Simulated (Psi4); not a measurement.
C2H5BO (SMILES C=CBO), singlet, geometry from GFN2-xTB.

Here is a job for Psi4.
```
memory 2 GB

molecule {
0 1
B    -0.14831745    0.12080594    0.78098249
H    -0.80984596   -0.57944667    1.44980423
C     0.09736933   -0.17833261   -0.73764134
C    -0.40594669   -1.22171495   -1.38860251
H     0.72081144    0.50811812   -1.30773075
H    -0.22257581   -1.40741106   -2.43670579
H    -1.03173760   -1.94136850   -0.88591041
O     0.37698844    1.18165367    1.39651018
H     0.92049179    1.76313436    0.86101190
}

set {
  basis def2-sv(p)
  freeze_core true
}

energy('mp2')
print_variables()
```

Task: What is the computed number of basis functions (MP2/def2-SV(P) run with Psi4)?

Result: 66

Task: What is the computed total energy (MP2/def2-SV(P))?

Result: -178.5657 Eh

Task: Estimate the nuclear repulsion energy that MP2/def2-SV(P) returns for this input.

Result: 99.0845 Eh

Task: What MP2 correlation energy does MP2/def2-SV(P) give?

Result: -0.4976 Eh
